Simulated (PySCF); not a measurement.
# Spin-orbit coupling and the first ionisation energy along the 6p block

Two-component X2C-1e calculated with PySCF 2.14: MP2 on generalised Hartree-Fock spinors (GMP2), with spin-orbit coupling off and on (screened by Boettger's factors); no Breit or QED terms. Values in eV; the references (NIST) lie between the lowest levels. Elements whose determinants are no pure J levels are left out.

| element | configurations | spin-free | with spin-orbit | shift | reference |
| --- | --- | --- | --- | --- | --- |
| Tl (x2c-TZVPall-2c with one added diffuse shell each of s, p, d, f type, [Kr] 4d10 4f14 frozen) | [Xe] 4f14 5d10 6s2 6p1 → [Xe] 4f14 5d10 6s2 | 5.234 | 5.932 | 0.698 | 6.108 |
| Pb (x2c-TZVPall-2c with one added diffuse shell each of s, p, d, f type, [Kr] 4d10 4f14 frozen) | [Xe] 4f14 5d10 6s2 6p2 → [Xe] 4f14 5d10 6s2 6p1 | 6.987 | 7.146 | 0.159 | 7.417 |
| Bi (x2c-TZVPall-2c with one added diffuse shell each of s, p, d, f type, [Kr] 4d10 4f14 frozen) | [Xe] 4f14 5d10 6s2 6p3 → [Xe] 4f14 5d10 6s2 6p2 | 8.706 | 7.312 | -1.394 | 7.286 |
| Po (x2c-TZVPall-2c with one added diffuse shell each of s, p, d, f type, [Kr] 4d10 4f14 frozen) | [Xe] 4f14 5d10 6s2 6p4 → [Xe] 4f14 5d10 6s2 6p3 | 8.029 | 8.276 | 0.247 | 8.418 |
| At (x2c-TZVPall-2c with one added diffuse shell each of s, p, d, f type, [Kr] 4d10 4f14 frozen) | [Xe] 4f14 5d10 6s2 6p5 → [Xe] 4f14 5d10 6s2 6p4 | 9.811 | 9.132 | -0.679 | 9.318 |
| Rn (x2c-TZVPall-2c with one added diffuse shell each of s, p, d, f type, [Kr] 4d10 4f14 frozen) | [Rn] → [Xe] 4f14 5d10 6s2 6p5 | 11.653 | 10.611 | -1.042 | 10.748 |

The largest shift is at Bi, -1.394 eV, where spin-orbit coupling lowers the species with fewer electrons by more than the one with more (starting occupations 6p1/2^2 6p3/2^1 and 6p1/2^2).

What remains against the references is mostly the basis and correlation beyond MP2.
